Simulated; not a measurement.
A set of 12 reactions (substitution), with CCSD(T)/CBS values in kJ/mol:

```
                                                                                   reaction     ΔE
                            `C#CC(C)(C)C` + `C[Si](O)(O)Br` → `CO[Si](C)(O)Br` + `C#CC(C)C`   63.2
                                  `CC(C)(C)C#N` + `O[SiH](O)S` → `CS[SiH](O)O` + `CC(C)C#N`   19.3
               `BNC(C)C` + `[OH][Ga]([Br])[O][SiH3]` → `CC(C)[O][Ga]([Br])[O][SiH3]` + `BN`   14.6
                                    `N=C([SiH3])S[SiH3]` + H–F → `N=C(F)[SiH3]` + `[SiH3]S`   15.4
                   `C[O][SnH]([CH3])[SeH]` + `O=C1CCCN1` → `CN1CCCC1=O` + `C[O][SnH2][SeH]`   51.8
                                        `CCO[SiH2]C` + `BC(=O)O` → `BC(=O)OC` + `CCO[SiH3]`   89.5
                                        `CC1=C(F)[SiH2]1` + `NBN` → `CNBN` + `FC1=C[SiH2]1`   52.8
`C[CH](C)[InH2]` + `[NH]=[Nb]([OH])([OH])[F]` → `C[O][Nb](=[NH])([OH])[F]` + `C[CH2][InH2]`   41.0
                           `BC(=C)C[SiH3]` + `[NH2][GeH3]` → `BC(=C)[NH][GeH3]` + `C[SiH3]`   -2.0
                                                  `C/N=C(/O)Cl` + H–F → `C/N=C(/F)Cl` + H₂O   32.7
                                                          `CB(C)CN` + H₂S → `CB(C)CS` + NH₃  -43.9
                                  `CC(=N)C=O` + `[SiH3]O[Si]S` → `CS[Si]O[SiH3]` + `N=CC=O`   35.4
```

Isolated molecules relaxed with PBE0-D4/def2-TZVP; ΔE leaves out vibrations. CBS: MP2 limit from def2 TZ/QZ plus the TZ coupled-cluster correction, frozen cores. This one scheme is used for every species. Double bonds are as drawn, so ΔE can hold a change between cis and trans. Functionals use def2-TZVPP. B3LYP here is the variant with VWN-RPA as its local correlation; programs differ in this. Elements past krypton have def2 core potentials. For Br, Ga, Ge, In, Nb, Se, Sn outer-core shells are correlated without core-valence functions, which leaves a few kJ/mol of doubt a bond. Scalar relativity is left out up to krypton. Each species was taken in one conformer, which may not be the lowest. Close contacts that the SMILES don't draw, and that count in the energies: S···B 2.35 Å in `CB(C)CS`.

Problem. Give the mean, mean absolute and largest difference (level minus CCSD(T)/CBS, kJ/mol) for: r2SCAN-D4, PBE0-D4, B3LYP-D4, ωB97M-V, B2PLYP, HF/def2-TZVPP, MP2/def2-TZVPP, SCS-MP2/def2-TZVPP, CCSD/def2-TZVPP, HF/def2-QZVPP, MP2/def2-QZVPP, SCS-MP2/def2-QZVPP, HF/CBS(def2), CCSD/CBS(def2). (An estimate is asked.)

Solution. Computed: 
| level | mean | mean absolute | largest |
| --- | --- | --- | --- |
| r2SCAN-D4 | -4.0 | 4.8 | -13.5 |
| PBE0-D4 | -2.7 | 3.7 | -8.3 |
| B3LYP-D4 | -5.6 | 6.6 | -12.3 |
| ωB97M-V | -2.8 | 4.3 | -18.4 |
| B2PLYP | -4.3 | 5.4 | -17.3 |
| HF/def2-TZVPP | -7.4 | 13.1 | -45.1 |
| MP2/def2-TZVPP | 2.2 | 3.4 | -7.5 |
| SCS-MP2/def2-TZVPP | -1.1 | 2.1 | -5.5 |
| CCSD/def2-TZVPP | -1.5 | 4.0 | -13.8 |
| HF/def2-QZVPP | -7.5 | 13.4 | -45.4 |
| MP2/def2-QZVPP | 2.9 | 4.3 | 9.4 |
| SCS-MP2/def2-QZVPP | -0.3 | 1.2 | -3.0 |
| HF/CBS(def2) | -7.6 | 13.4 | -45.4 |
| CCSD/CBS(def2) | -0.1 | 1.8 | -7.1 |

The largest T1 diagnostic in the set is 0.021, for `[NH]=[Nb]([OH])([OH])[F]` (customary mark 0.02).

CCSD(T)/CBS is a level of theory with its own doubt, and the functionals carry their triple-zeta basis error, so these figures describe this set and don't rank the functionals.

Wall times of runs on species here (2 to 18 atoms): PBE0-D4/def2-TZVPP single point (47 runs), 0.15 to 9.5 s each on 2 to 4 threads, plus one NVIDIA H100 GPU for 8 of the runs; B3LYP-D4/def2-TZVPP single point (47 runs), 0.25 to 16 s each on 2 to 4 threads, plus one NVIDIA H100 GPU for 8 of the runs; CCSD(T)/def2-QZVPP single point (7 runs), 0.75 to 36 s each on 2 threads, plus one NVIDIA H100 GPU for 2 of the runs; wB97M-V/def2-TZVPP single point (47 runs), 0.55 to 40 s each on 2 to 4 threads, plus one NVIDIA H100 GPU for 8 of the runs; PBE0-D4/def2-TZVP relaxation (47 runs), 0.6 s to 1.9 min each on 2 to 4 threads, plus one NVIDIA H100 GPU for 12 of the runs; PBE0-D4/def2-TZVP vibrational analysis (36 runs), 0.8 s to 10 min each on 2 to 4 threads, plus one NVIDIA H100 GPU for 5 of the runs. They ran on various AMD EPYC, Arm Neoverse and Intel Xeon processors (where recorded). Some hosts and some GPUs were shared with other jobs. The program was a development build.
